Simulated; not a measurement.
The astatine ion At+, configuration [Hg] 6p3 5f1 (not the ground configuration).

Method: Dirac Kohn-Sham, BLYP, spin-unpolarised, spherical densities, point nucleus; open shells fill j = l - 1/2 first; computed with a radial shooting solver on a logarithmic mesh with Libxc functionals.

Energy parts (eV):
part                       energy
total                  -623902.19
kinetic                 736990.49
electron-nucleus      -1586743.05
Hartree                 237181.00
exchange-correlation    -11330.62

Orbitals (lengths in bohr, moments of r in powers of bohr):
1s1/2: occ. 2; eigenvalue (eV) -95780.62; <r^2> 0.0003248; <1/r> 107.4; <r> 0.01528
2s1/2: occ. 2; eigenvalue (eV) -17358.26; <r^2> 0.004850; <1/r> 26.72; <r> 0.06355
2p1/2: occ. 2; eigenvalue (eV) -16690.64; <r^2> 0.003394; <1/r> 26.64; <r> 0.05195
2p3/2: occ. 4; eigenvalue (eV) -14089.17; <r^2> 0.004571; <1/r> 20.80; <r> 0.06125
3s1/2: occ. 2; eigenvalue (eV) -4244.445; <r^2> 0.03139; <1/r> 9.780; <r> 0.1652
3p1/2: occ. 2; eigenvalue (eV) -3942.751; <r^2> 0.02843; <1/r> 9.683; <r> 0.1559
3p3/2: occ. 4; eigenvalue (eV) -3356.295; <r^2> 0.03470; <1/r> 8.149; <r> 0.1728
3d3/2: occ. 4; eigenvalue (eV) -2866.436; <r^2> 0.02632; <1/r> 8.051; <r> 0.1498
3d5/2: occ. 6; eigenvalue (eV) -2743.157; <r^2> 0.02801; <1/r> 7.719; <r> 0.1548
4s1/2: occ. 2; eigenvalue (eV) -1009.625; <r^2> 0.1489; <1/r> 4.167; <r> 0.3630
4p1/2: occ. 2; eigenvalue (eV) -877.3923; <r^2> 0.1503; <1/r> 4.055; <r> 0.3632
4p3/2: occ. 4; eigenvalue (eV) -730.9010; <r^2> 0.1803; <1/r> 3.525; <r> 0.3983
4d3/2: occ. 4; eigenvalue (eV) -516.9688; <r^2> 0.1847; <1/r> 3.334; <r> 0.4000
4d5/2: occ. 6; eigenvalue (eV) -489.6665; <r^2> 0.1948; <1/r> 3.218; <r> 0.4111
4f5/2: occ. 6; eigenvalue (eV) -210.8568; <r^2> 0.2045; <1/r> 2.906; <r> 0.4149
4f7/2: occ. 8; eigenvalue (eV) -204.3616; <r^2> 0.2102; <1/r> 2.861; <r> 0.4208
5s1/2: occ. 2; eigenvalue (eV) -199.3527; <r^2> 0.6968; <1/r> 1.772; <r> 0.7889
5p1/2: occ. 2; eigenvalue (eV) -152.1182; <r^2> 0.7836; <1/r> 1.653; <r> 0.8344
5p3/2: occ. 4; eigenvalue (eV) -122.2090; <r^2> 0.9532; <1/r> 1.459; <r> 0.9203
5d3/2: occ. 4; eigenvalue (eV) -55.1797; <r^2> 1.388; <1/r> 1.199; <r> 1.100
5d5/2: occ. 6; eigenvalue (eV) -51.2462; <r^2> 1.482; <1/r> 1.155; <r> 1.137
5f5/2: occ. 1; eigenvalue (eV) -2.3320; <r^2> 62.07; <1/r> 0.1800; <r> 7.212
5f7/2: occ. 0; eigenvalue (eV) -2.3240; <r^2> 62.88; <1/r> 0.1775; <r> 7.267
6s1/2: occ. 2; eigenvalue (eV) -31.9351; <r^2> 4.042; <1/r> 0.6847; <r> 1.899
6p1/2: occ. 2; eigenvalue (eV) -20.8076; <r^2> 5.525; <1/r> 0.5811; <r> 2.212
6p3/2: occ. 1; eigenvalue (eV) -17.1673; <r^2> 6.945; <1/r> 0.5114; <r> 2.481
6d3/2: occ. 0; eigenvalue (eV) -6.2291; <r^2> 18.80; <1/r> 0.3102; <r> 4.039
6d5/2: occ. 0; eigenvalue (eV) -6.0135; <r^2> 20.02; <1/r> 0.3001; <r> 4.171
7s1/2: occ. 0; eigenvalue (eV) -7.5934; <r^2> 24.84; <1/r> 0.2684; <r> 4.712
7p1/2: occ. 0; eigenvalue (eV) -5.3202; <r^2> 37.71; <1/r> 0.2176; <r> 5.803
7p3/2: occ. 0; eigenvalue (eV) -4.7843; <r^2> 45.13; <1/r> 0.1980; <r> 6.356

The highest occupied level is 5f5/2 at -2.332 eV. The configuration is held as typed, so some empty levels lie below it. Summed over all electrons, <r^2> = 116.1 bohr^2, which gives a Langevin (diamagnetic) susceptibility term of -91.9 x 10^-6 cm^3/mol.

Cost: the calculation behind this took 0.23 s of wall time on one thread (processor not recorded).
